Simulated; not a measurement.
Correlation energies from several functionals, in hartree. Species: In2+ [Kr] 4d10 5s1; Co4+ [Ar] 3d5; Ba+ [Xe] 6s1; Eu+ [Xe] 4f7 6s1. Calculated with a radial shooting solver on a logarithmic mesh with Libxc functionals: non-relativistic Kohn-Sham, exchange-only B88, spin-polarised, spherical densities, point nucleus. Every spin shell is full or empty, so the densities are truly spherical. Functionals are evaluated on that one density, not self-consistently.

functional     In2+      Co4+      Ba+      Eu+
PW92        -4.5648   -2.0643  -5.3187  -6.1333
VWN5        -4.5851   -2.0747  -5.3413  -6.1597
Wigner      -2.5101   -1.1431  -2.9133  -3.2307
Chachiyo    -4.5049   -2.0250  -5.2514  -6.0508
PBEsol      -2.8715   -1.1998  -3.3739  -3.9404
AM05        -4.2536   -1.8972  -4.9627  -5.7451
TPSS        -2.5393   -1.0469  -2.9847  -3.4971
B95         -3.0976   -1.2563  -3.6642  -4.3180
Tao-Mo      -2.4528  -0.98556  -2.8870  -3.4016

Time and hardware: 4 timed runs behind this took 0.2 to 0.37 s of wall time each, on one thread (processor not recorded).
